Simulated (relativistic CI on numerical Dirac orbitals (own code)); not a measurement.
**Level scheme of Ts105+**

Calculated at this level of theory: Dirac-Coulomb-Breit CI, orbitals from a KLI potential per configuration, model QED, unscaled Slater integrals (own radial code, finite nucleus).

CI space (outside the closed core [Ne]): 3s², 3s3p, 3p², 3s3d, 3d², 3p3d, 3p4s, 3s4s, 3d4s, 3s4p, 3s4d, 3s4f, 3s5s, 3s5p, 4s², 3s5d, 3s5f, 3s5g, 3s6s, 3s6p, 3s6d. Levels of other configurations are missing.

| No. | Configuration | Term | J | E (eV) | % | Lifetime (s) | jj configuration (%) |
| --- | --- | --- | --- | --- | --- | --- | --- |
| 1 | 3s² | ¹S | 0 | 0.00 | 99 |  | closed (99) |
| 2 | 3s3p | ³P° | 0 | 262.40 | 100 |  | 3s 3p1/2 (100) |
| 3 | 3s3p | ³P° | 1 | 293.54 | 68 | 2.75e-11 | 3s 3p1/2 (100) |
| 4 | 3p² | ³P | 0 | 634.62 | 67 | 4.16e-12 | 3p1/2^2 (99) |
| 5 | 3s3p | ³P° | 2 | 4218.40 | 100 | 3.34e-12 | 3s 3p3/2 (100) |
| 6 | 3s3p | ¹P° | 1 | 4283.98 | 68 | 2.91e-15 | 3s 3p3/2 (100) |
| 7 | 3p² | ¹D | 2 | 4545.43 | 50 | 2.21e-14 | 3p1/2 3p3/2 (75) |
| 8 | 3p² | ³P | 1 | 4556.36 | 99 | 4.05e-15 | 3p1/2 3p3/2 (99) |
| 9 | 3s3d | ³D | 1 | 4597.76 | 100 | 4.66e-15 | 3s 3d3/2 (100) |
| 10 | 3s3d | ³D | 2 | 4633.93 | 50 | 2.42e-15 | 3s 3d3/2 (75) |
| 11 | 3p3d | ³F° | 2 | 4875.16 | 75 | 4.44e-12 | 3p1/2 3d3/2 (100) |
| 12 | 3p3d | ³D° | 1 | 4951.26 | 50 | 3.72e-15 | 3p1/2 3d3/2 (100) |
| 13 | 3s3d | ³D | 3 | 5271.93 | 100 | 2.49e-13 | 3s 3d5/2 (100) |
| 14 | 3s3d | ¹D | 2 | 5303.52 | 63 | 1.50e-13 | 3s 3d5/2 (100) |
| 15 | 3p3d | ³P° | 2 | 5592.51 | 48 | 2.29e-13 | 3p1/2 3d5/2 (100) |
| 16 | 3p3d | ³F° | 3 | 5599.61 | 46 | 2.56e-13 | 3p1/2 3d5/2 (100) |
| 17 | 3p² | ³P | 2 | 8524.30 | 66 | 1.96e-15 | 3p3/2^2 (100) |
| 18 | 3p² | ¹S | 0 | 8561.20 | 67 | 1.98e-15 | 3p3/2^2 (100) |
| 19 | 3p3d | ³D° | 2 | 8863.73 | 53 | 2.20e-15 | 3p3/2 3d3/2 (100) |
| 20 | 3p3d | ³F° | 3 | 8879.25 | 53 | 2.27e-15 | 3p3/2 3d3/2 (100) |
| 21 | 3p3d | ³P° | 1 | 8881.87 | 55 | 2.18e-15 | 3p3/2 3d3/2 (100) |
| 22 | 3p3d | ³P° | 0 | 8883.19 | 100 | 2.17e-15 | 3p3/2 3d3/2 (100) |
| 23 | 3d² | ³F | 2 | 9223.52 | 69 | 2.50e-15 | 3d3/2^2 (100) |
| 24 | 3d² | ³P | 0 | 9275.25 | 62 | 2.42e-15 | 3d3/2^2 (100) |
| 25 | 3p3d | ³F° | 4 | 9519.20 | 100 | 4.04e-15 | 3p3/2 3d5/2 (100) |
| 26 | 3p3d | ¹D° | 2 | 9539.73 | 45 | 3.85e-15 | 3p3/2 3d5/2 (100) |
| 27 | 3p3d | ³D° | 3 | 9569.36 | 69 | 3.90e-15 | 3p3/2 3d5/2 (100) |
| 28 | 3p3d | ¹P° | 1 | 9593.40 | 61 | 3.74e-15 | 3p3/2 3d5/2 (100) |
| 29 | 3d² | ³F | 3 | 9891.86 | 100 | 4.92e-15 | 3d3/2 3d5/2 (100) |
| 30 | 3d² | ³P | 2 | 9912.13 | 50 | 4.80e-15 | 3d3/2 3d5/2 (100) |

Energies count from the lowest computed level; ° marks odd parity; lifetimes are radiative, by E1, M1, E2, M2 decay to levels of this space only; some are left blank where a channel outside the calculation adds to the decay or the decay crosses a small, uncertain gap. Filled j subshells are mostly left out of the jj labels.

The mean weight of the leading LS term, summed over parents, in these 30 levels is 71 %, and that of the leading jj configuration (from the same eigenvectors) 98 %, so jj coupling describes them better and the LS labels are nominal.

At this charge energies of transitions that change n are usually good to better than 1 %, and those within a shell (Δn = 0) to a few per cent.

LS names give the leading component of a level, which can be under half, so a name can repeat, a term be missing and a line seem to break the LS rules.

The calculation behind this took 3.3 s (wall time) on one thread (processor not recorded).
